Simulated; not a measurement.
CH6GaSSb (`[SH][GaH][CH2][SbH2]`). Charge 0, multiplicity 1. Sb takes the def2 core potential.

Z-matrix (Å, degrees):
```
Ga
C 1 1.947
Sb 1 3.265 2 40.2
S 1 2.211 2 115.2 3 -96.2
H 1 1.561 2 125.7 3 79.6
H 2 1.089 1 114.0 3 117.1
H 2 1.090 1 114.2 3 -115.9
H 3 1.722 1 60.7 2 -160.9
H 3 1.712 1 83.7 2 105.4
H 4 1.342 1 94.9 2 173.7
```

List the harmonic frequencies (cm⁻¹, unscaled) at PBE0-D4/def2-TZVP. (Estimate.)

The program gave: 38, 69, 98, 140, 272, 394, 449, 495, 527, 564, 603, 683, 702, 731, 833, 942, 982, 1391, 1902, 1955, 1993, 2722, 3100, 3172.

Is this a minimum?

Yes, all 24 modes are real.

Give the ideal-gas thermochemistry at 298.15 K and 1 bar (rigid rotor, harmonic oscillator; point group C1, symmetry number 1).

Zero-point energy 148.1 kJ/mol; H(298) − E = 172.1 kJ/mol; entropy 396.6 J/(mol·K), of which translation 177.3, rotation 124.0, vibration 95.3; G(298) − E = 53.8 kJ/mol. Modes under 100 cm⁻¹ are hindered rotations or soft bends, so the harmonic entropy is rough.

And at 400, 500, 600, 800 and 1000 K?


```tsv
T (K)	H − E (kJ/mol)	S (J/mol/K)	G − E (kJ/mol)
400	185.4	435.1	11.4
500	200.2	467.9	-33.8
600	216.2	497.0	-82.1
800	250.9	546.8	-186.6
1000	288.3	588.6	-300.3
```

Rotational constants (cm⁻¹)?

0.1497, 0.02109, 0.01966.

Wall times of runs on this molecule (10 atoms): PBE0-D4/def2-TZVP relaxation, 2.9 min; PBE0-D4/def2-TZVP vibrational analysis, 4.4 min. They ran on 4 threads of Arm Neoverse V1. The hosts were shared, and the program was a development build.
